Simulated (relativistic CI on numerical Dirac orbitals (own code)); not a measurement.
**Fm⁴⁷⁺: computed level list**

Calculated at this level of theory: Dirac-Coulomb-Breit CI, separate exchange-only KLI orbitals for each configuration, a model potential for QED, unscaled Slater integrals (own radial code, finite nucleus).

Configurations in the expansion (outside the closed core [Ar] 3d10 4p6 4d10): 4s²4f⁷, 4s²4f⁶5s, 4s²4f⁵5s², 4s4f⁸, 4f⁹, 4f⁷5s². Levels of other configurations are missing.

The lowest level is 4s²4f⁷ ⁴D°7/2, with 21 % of that term; Hund's rules for 4s²4f⁷ give ⁸S° with J = 7/2, of which the calculation keeps J, while another term leads.

| No. | Configuration | Term | J | E (cm⁻¹) | % | Next component (%) | Landé g |
| --- | --- | --- | --- | --- | --- | --- | --- |
| 1 | 4s²4f⁷ | ⁴D° | 7/2 | 0 | 21 | 18 ⁶P° | 1.341 |
| 2 | 4s²4f⁷ | ⁸S° | 7/2 | 114387 | 25 | 20 ⁶P° | 1.296 |
| 3 | 4s²4f⁷ | ⁴D° | 5/2 | 171573 | 20 | 19 ⁴F° | 1.248 |
| 4 | 4s²4f⁷ | ⁴H° | 9/2 | 172199 | 23 | 17 ⁴G° | 1.129 |
| 5 | 4s²4f⁷ | ⁴K° | 17/2 | 185144 | 30 | 24 ²L° | 1.092 |
| 6 | 4s²4f⁷ | ⁴D° | 7/2 | 202463 | 13 | 12 ⁴H° | 1.170 |
| 7 | 4s²4f⁷ | ²H° | 11/2 | 204935 | 17 | 17 ⁴H° | 1.084 |
| 8 | 4s²4f⁷ | ²I° | 13/2 | 211851 | 21 | 20 ⁴H° | 1.075 |
| 9 | 4s²4f⁷ | ⁶P° | 3/2 | 215377 | 22 | 19 ⁴S° | 1.736 |
| 10 | 4s²4f⁷ | ²G° | 9/2 | 225018 | 16 | 15 ⁴G° | 1.124 |
| 11 | 4s²4f⁷ | ⁴K° | 15/2 | 232609 | 21 | 19 ⁴I° | 1.111 |
| 12 | 4s²4f⁷ | ⁴H° | 11/2 | 254122 | 20 | 18 ⁶G° | 1.149 |
| 13 | 4s²4f⁷ | ⁴D° | 5/2 | 255989 | 20 | 15 ⁶D° | 1.095 |
| 14 | 4s²4f⁷ | ⁸S° | 7/2 | 268614 | 20 | 16 ⁴D° | 1.227 |
| 15 | 4s²4f⁷ | ⁴H° | 13/2 | 270995 | 20 | 18 ⁴I° | 1.123 |
| 16 | 4s²4f⁷ | ²F° | 7/2 | 283716 | 18 | 17 ²G° | 1.091 |
| 17 | 4s²4f⁷ | ⁴D° | 3/2 | 285891 | 31 | 22 ⁴F° | 0.863 |
| 18 | 4s²4f⁷ | ⁴D° | 1/2 | 306420 | 58 | 18 ²P° | 0.275 |
| 19 | 4s²4f⁷ | ⁴G° | 9/2 | 308373 | 19 | 17 ⁴H° | 1.105 |
| 20 | 4s²4f⁷ | ⁶D° | 9/2 | 315660 | 16 | 14 ²G° | 1.115 |
| 21 | 4s²4f⁷ | ⁶I° | 17/2 | 322691 | 35 | 24 ⁴N° | 1.067 |
| 22 | 4s²4f⁷ | ⁶P° | 5/2 | 330388 | 36 | 14 ⁴G° | 1.287 |
| 23 | 4s²4f⁷ | ⁶I° | 11/2 | 332562 | 38 | 18 ⁴G° | 1.111 |
| 24 | 4s²4f⁷ | ⁶D° | 7/2 | 339683 | 27 | 20 ⁶I° | 1.091 |
| 25 | 4s²4f⁷ | ⁶I° | 13/2 | 343889 | 41 | 14 ⁴H° | 1.099 |
| 26 | 4s²4f⁷ | ⁶I° | 15/2 | 345011 | 34 | 17 ⁴K° | 1.110 |
| 27 | 4s²4f⁷ | ²F° | 5/2 | 352446 | 33 | 21 ⁴G° | 0.852 |
| 28 | 4s²4f⁷ | ⁶D° | 3/2 | 354416 | 18 | 16 ⁶F° | 1.328 |
| 29 | 4s²4f⁷ | ²O° | 23/2 | 356232 | 42 | 36 ⁴N° | 1.048 |
| 30 | 4s²4f⁷ | ⁴N° | 19/2 | 356915 | 32 | 29 ²M° | 1.045 |
| 31 | 4s²4f⁷ | ⁶D° | 1/2 | 360995 | 54 | 16 ⁴P° | 2.159 |
| 32 | 4s²4f⁷ | ⁴H° | 13/2 | 368966 | 29 | 24 ⁴L° | 1.078 |
| 33 | 4s²4f⁷ | ⁴G° | 9/2 | 371417 | 23 | 18 ⁴H° | 1.096 |
| 34 | 4s²4f⁷ | ⁴K° | 11/2 | 373639 | 25 | 21 ²I° | 1.069 |
| 35 | 4s²4f⁷ | ⁶G° | 7/2 | 374542 | 30 | 13 ⁴D° | 1.110 |
| 36 | 4s²4f⁷ | ⁴N° | 21/2 | 378084 | 33 | 25 ²N° | 1.046 |
| 37 | 4s²4f⁷ | ⁶P° | 3/2 | 382337 | 28 | 19 ²P° | 1.510 |
| 38 | 4s²4f⁷ | ⁴L° | 15/2 | 384199 | 33 | 15 ⁴M° | 1.030 |
| 39 | 4s²4f⁷ | ⁴H° | 11/2 | 387771 | 34 | 23 ⁴I° | 1.075 |
| 40 | 4s²4f⁷ | ²F° | 5/2 | 390409 | 21 | 17 ⁴G° | 1.013 |
| 41 | 4s²4f⁷ | ⁶G° | 9/2 | 395254 | 21 | 17 ²G° | 1.077 |
| 42 | 4s²4f⁷ | ⁶G° | 11/2 | 400816 | 23 | 21 ²I° | 1.068 |
| 43 | 4s²4f⁷ | ⁶F° | 5/2 | 401903 | 26 | 17 ⁴D° | 1.061 |
| 44 | 4s²4f⁷ | ⁴G° | 7/2 | 402846 | 35 | 18 ⁴H° | 0.983 |
| 45 | 4s²4f⁷ | ⁴K° | 15/2 | 403463 | 23 | 23 ²K° | 1.061 |
| 46 | 4s²4f⁷ | ⁴I° | 15/2 | 406124 | 28 | 19 ²K° | 1.120 |
| 47 | 4s²4f⁷ | ⁴I° | 13/2 | 406146 | 16 | 15 ²I° | 1.080 |
| 48 | 4s²4f⁷ | ²H° | 9/2 | 410218 | 33 | 25 ⁴I° | 0.973 |
| 49 | 4s²4f⁷ | ²L° | 17/2 | 411547 | 31 | 24 ²M° | 1.023 |
| 50 | 4s²4f⁷ | ²M° | 19/2 | 412745 | 30 | 24 ⁴L° | 1.052 |
| 51 | 4s²4f⁷ | ²I° | 13/2 | 417716 | 39 | 26 ⁴I° | 1.050 |
| 52 | 4s²4f⁷ | ⁶F° | 3/2 | 418654 | 30 | 23 ⁴D° | 0.769 |
| 53 | 4s²4f⁷ | ⁴L° | 17/2 | 419705 | 35 | 28 ⁴K° | 1.076 |
| 54 | 4s²4f⁷ | ⁴H° | 9/2 | 422190 | 28 | 17 ⁴G° | 1.065 |
| 55 | 4s²4f⁷ | ⁴H° | 11/2 | 423225 | 28 | 18 ⁴I° | 1.065 |
| 56 | 4s²4f⁷ | ²I° | 13/2 | 424556 | 20 | 19 ⁴H° | 1.055 |
| 57 | 4s²4f⁷ | ⁴G° | 7/2 | 425879 | 20 | 19 ⁴F° | 1.098 |
| 58 | 4s²4f⁷ | ⁴D° | 1/2 | 431639 | 62 | 27 ²P° | 0.447 |
| 59 | 4s²4f⁷ | ⁴D° | 3/2 | 432444 | 38 | 24 ⁴F° | 1.053 |
| 60 | 4s²4f⁷ | ⁴G° | 5/2 | 434562 | 42 | 39 ²F° | 0.754 |
| 61 | 4s²4f⁷ | ⁴H° | 7/2 | 436367 | 22 | 19 ⁴F° | 1.028 |
| 62 | 4s²4f⁷ | ²G° | 7/2 | 444933 | 31 | 11 ⁸S° | 1.107 |
| 63 | 4s²4f⁷ | ²I° | 11/2 | 445907 | 23 | 19 ²H° | 1.020 |
| 64 | 4s²4f⁷ | ⁴D° | 5/2 | 449251 | 41 | 21 ⁴P° | 1.277 |
| 65 | 4s²4f⁷ | ²I° | 13/2 | 450094 | 21 | 20 ²K° | 1.023 |
| 66 | 4s²4f⁷ | ⁴K° | 15/2 | 453081 | 30 | 26 ⁴L° | 1.047 |
| 67 | 4s²4f⁷ | ⁴H° | 7/2 | 456222 | 21 | 20 ²G° | 1.090 |
| 68 | 4s²4f⁷ | ⁴L° | 17/2 | 459808 | 29 | 27 ²L° | 1.041 |
| 69 | 4s²4f⁷ | ⁴G° | 9/2 | 459941 | 36 | 20 ⁴F° | 1.161 |
| 70 | 4s²4f⁷ | ⁴L° | 19/2 | 464710 | 40 | 32 ²M° | 1.065 |

Energies count from the lowest computed level; ° marks odd parity.

The mean weight of the leading LS term, summed over parents, in these 70 levels is 29 %, and that of the leading jj configuration (from the same eigenvectors) 85 %, so jj coupling describes them better and the LS labels are nominal.

At this charge energies of transitions that change n are usually good to better than 1 %, and those within a shell (Δn = 0) to a few per cent.

LS names give the leading component of a level, which can be under half, so a name can repeat, a term be missing and a line seem to break the LS rules.

The calculation behind this needed 0.91 s (wall time) on one thread (processor not recorded).
